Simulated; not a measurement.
Computed with an electronic-structure code on PBE0-D4/def2-TZVP structures; ΔE is electronic, products minus reactants. CCSD(T)/CBS adds triple-zeta CCSD(T) − MP2 to the extrapolated MP2 energy (def2 sets, frozen cores). Each species was taken in one conformer, which may not be the lowest.

Consider the ligand exchange at a B–C bond: `BC[SiH2]CF` + ethanol → `BOCC` + `C[SiH2]CF`.

| species | CCSD(T)/CBS(def2) energy (Eh) |
| --- | --- |
| `BC[SiH2]CF` | -494.56245 |
| `CCO` | -154.88256 |
| `BOCC` | -180.31191 |
| `C[SiH2]CF` | -469.18360 |

(1) Work out ΔE.

Largest T1 diagnostic among the species: 0.013.

Answers

(1) ΔE = (-180.31191) + (-469.18360) − (-494.56245) − (-154.88256) = -0.05050 Eh = -132.6 kJ/mol.

At CCSD(T), def2-SVP lies −18.7 kJ/mol from the extrapolated value and def2-TZVPP −1.8 kJ/mol. Leaving LDA and LC-ωPBE aside and taking each functional with its dispersion term where it has one, the values, not all of them listed here, spread over 14.2 kJ/mol, from CAM-B3LYP-D4 to revPBE-D4. LDA lies −4.2 kJ/mol from PBE without D4.

Wall-clock times of runs on species here (9 to 13 atoms): revPBE-D4/def2-TZVPP single point (4 runs), 1.4 to 2.7 s each; CCSD(T)/def2-TZVPP single point (4 runs), 30 s to 8.8 min each. They ran on 2 to 4 threads of Arm Neoverse V1 or Arm Neoverse V2 (where recorded). Some hosts were shared with other jobs. The program was a development build.
